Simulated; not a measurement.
Two structures of CH9BOSi, singlet, reached by relaxing down either side of one saddle point (PBE0-D4/def2-TZVP). Energies are electronic, without zero-point energy. Program: an electronic-structure code. Basis: def2-TZVPP and def2-QZVPP. Cores are frozen in the correlated methods. Extrapolation: Hartree–Fock as exp(−7.88 √X), correlation as X^−2.97. First:

```
13
angstrom
B -0.3506 -0.6051 0.7739
C -1.1196 0.7225 1.1968
H -0.8346 -1.2094 -0.1745
H 0.0098 -1.3378 1.6613
H 1.4289 0.7076 0.4030
O 1.0805 -0.1145 0.0459
Si 0.9410 -0.3042 -1.6353
H -2.0757 0.4554 1.6589
H -1.3557 1.3870 0.3570
H -0.5781 1.3105 1.9492
H 2.1401 0.3895 -2.1759
H -0.2839 0.3468 -2.1421
H 0.9980 -1.7484 -1.9181
```

Second:

| atom | x (Å) | y (Å) | z (Å) |
| --- | --- | --- | --- |
| B1 | 0.1859 | -1.8433 | 0.5283 |
| C2 | -0.8700 | 1.5989 | 1.1769 |
| H3 | -0.9752 | -1.8885 | 0.2124 |
| H4 | 0.5893 | -2.3631 | 1.5302 |
| H5 | 0.0980 | 1.2482 | 1.5347 |
| O6 | 1.0736 | -1.2014 | -0.2545 |
| Si7 | 0.8973 | -0.3581 | -1.6708 |
| H8 | -1.5002 | 0.7465 | 0.9231 |
| H9 | -0.7270 | 2.2218 | 0.2943 |
| H10 | -1.3531 | 2.1840 | 1.9585 |
| H11 | 1.4358 | 1.0057 | -1.4596 |
| H12 | -0.5358 | -0.2961 | -2.0554 |
| H13 | 1.6816 | -1.0546 | -2.7180 |

**Question.** Which bonds change from the first to the second?

**Answer.** SiH₄O ([OH][SiH3]) + CH₅B ([BH2][CH3]) → BSiH₅O ([BH2][O][SiH3]) + CH₄; bonds formed: C2–H5; dative contacts that become bonds: B1–O6; bonds broken: B1–C2, H5–O6.

**Question.** Give the saddle point's structure and its height above each. (To be estimated.)

**Answer.** Computed: 111.4 kJ/mol above the first and 215.0 kJ/mol above the second (CCSD(T) at an estimated basis limit (MP2 extrapolated from triple and quadruple zeta, plus CCSD(T) − MP2 in triple zeta)).
B1  (-0.304, -0.678, 0.692)
C2  (-0.928, 0.859, 1.253)
H3  (-1.091, -1.140, -0.093)
H4  (0.008, -1.333, 1.643)
H5  (0.205, 0.634, 0.475)
O6  (0.991, -0.133, -0.058)
Si7  (1.127, -0.337, -1.701)
H8  (-1.771, 0.344, 1.719)
H9  (-1.360, 1.575, 0.547)
H10  (-0.400, 1.386, 2.051)
H11  (2.405, 0.284, -2.123)
H12  (-0.007, 0.327, -2.396)
H13  (1.124, -1.788, -2.009)
(Å)

No T1 diagnostic of these runs exceeds 0.012.

The step is the kind of ligand exchange by which a precursor binds to a hydroxyl group, or is hydrolysed, in atomic layer deposition of oxides.

Labels in which every atom is bracketed show which atoms are joined, not bond orders.

For scale, one of the runs: CCSD(T)/def2-TZVPP, 261 basis functions, launched by `dft run in.yaml --threads 4 --pin off --events-out ev --progress --plain --max-ram 9574MiB`. Hardware: 4 CPU threads of an Arm Neoverse N1, shared host. Wall time 3.3 min; peak host memory 6.2 GiB.
